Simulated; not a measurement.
Values are calculated unless marked as measured or tabulated.
Species: Ca I. Configuration: [Ar] 4s2. Level of theory: scalar-relativistic Kohn-Sham, PBEsol, spin-polarised, spherical densities, finite nucleus; Fermi nuclear charge, rms radius 3.4776 fm (a radial shooting solver on a logarithmic mesh with Libxc functionals).

Radial electron density D(r) = 4 pi r^2 rho(r):

```
   r/bohr * D(r) (the largest magnitude, 23.9, reaches the edge; | marks zero)
 0.003778 | *
 0.004958 |  *
 0.006508 |    *
 0.008543 |       *
  0.01121 |            *
  0.01472 |                  *
  0.01932 |                          *
  0.02536 |                                    *
  0.03328 |                                             *
  0.04369 |                                                    *
  0.05734 |                                                     *
  0.07527 |                                                *
   0.0988 |                                         *
   0.1297 |                                      *
   0.1702 |                                             *
   0.2234 |                                                      *
   0.2933 |                                                     *
   0.3849 |                                      *
   0.5053 |                    *
   0.6632 |             *
   0.8705 |                *
    1.143 |                *
      1.5 |          *
    1.969 |   *
    2.584 | *
    3.392 | *
    4.452 |*
    5.843 *
     7.67 *
    10.07 *
    13.21 *
```

D(r) has 3 maxima, at r = 0.0529, 0.254, 1.01 bohr, and minima at 0.123, 0.663 bohr, inside which lie 2.15, 10.37 electrons.

The calculation behind this took 0.09 s of wall time on one thread (processor not recorded).
